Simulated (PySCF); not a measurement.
Gas-phase reaction: BrF + CF2 → CF3Br

Computed with PySCF and rigid-rotor harmonic-oscillator thermochemistry at 1 bar. † marks an energy on the PBE0/def2-TZVP geometry and frequencies; other levels use their own. CCSD(T) freezes the core. All species are closed-shell singlets. Br: all electrons, no relativistic terms. CCSD(T) isn't extrapolated to the basis-set limit.

PBE0/def2-TZVP gives ΔH°(298 K) = -422 kJ.

Q: What do PBE/def2-SVP, PBE0/def2-QZVP†, CCSD(T)/def2-SVP† give?

A: PBE/def2-SVP: -440 kJ; PBE0/def2-QZVP†: -417 kJ; CCSD(T)/def2-SVP†: -420 kJ. For scale, ΔH°(298 K) is -422 kJ at this level, -399 kJ at ωB97M-V/def2-TZVP†, and runs from -472 to -354 kJ over the 20 levels computed († marks an energy on the PBE0/def2-TZVP geometry).
